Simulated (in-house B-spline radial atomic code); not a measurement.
# The protactinium ion Pa⁴⁺: [Ne] 3s1 3p6 3d10 4s2 4p6 4d10 (4f5/2)5 (4f7/2)8 5s2 5p6 5d10 5f2 6s2 6p6 6d1 (with a hole in an inner shell)

Method: Dirac-Kohn-Sham B3LYP, spherical fractional occupations, Fermi nucleus of rms radius 5.69952 fm. Calculated with a radial B-spline atomic code at the basis-set limit.

Screening seen three ways: the hydrogenic charge with the same mean radius, Z_r = [3n² - l(l+1)]/(2<r>), the one with the same energy, Z_e = n√(-2ε), and Slater's rules. Values are occupation-weighted means over j. An effective charge above Z reflects the relativistic contraction of the inner shells.

```csv
shell,electrons,ε (eV),<r> (bohr),Z_r,Z_e,Slater
1s,2,-113000,0.01388,108.07,91.13,90.70
2s,2,-21196,0.05748,104.38,78.94,86.85
2p,6,-18034,0.05331,93.80,72.81,86.85
3s,1,-5435.1,0.1493,90.45,59.96,80.10
3p,6,-4547.5,0.1522,82.14,54.85,80.10
3d,10,-3622.2,0.1396,75.21,48.95,70.85
4s,2,-1450.9,0.3228,74.36,41.31,64.10
4p,6,-1148.2,0.3441,66.84,36.75,64.10
4d,10,-800.38,0.3577,58.70,30.68,52.85
4f,13,-450.82,0.3508,51.31,23.03,41.80
5s,2,-364.39,0.6677,56.16,25.88,35.20
5p,6,-266.65,0.7416,49.21,22.13,35.20
5d,10,-151.02,0.8639,39.94,16.66,21.85
6s,2,-90.287,1.427,37.83,15.46,13.55
6p,6,-63.766,1.68,31.55,12.99,13.55
5f,2,-45.569,1.228,25.64,9.15,14.65
6d,1,-34.013,2.287,22.30,9.49,5.00
```

The least bound orbital is 6d5/2 at -33.6 eV, and it is also the most diffuse (<r> = 2.314 bohr). The part-filled 3s shell lies below the filled 6p shell in orbital energy.

For the 1s electron the small component carries 12.4 % of the norm, the zero-frequency Breit interaction raises the level by 489.4 eV, self-energy by 335.1 eV, and vacuum polarisation lowers it by 82.28 eV.

Caution: exact exchange at fractional occupations of open shells leaves self-interaction of up to several eV.

Cost: the calculation behind this took 1.8 s of wall time on one thread (processor not recorded).
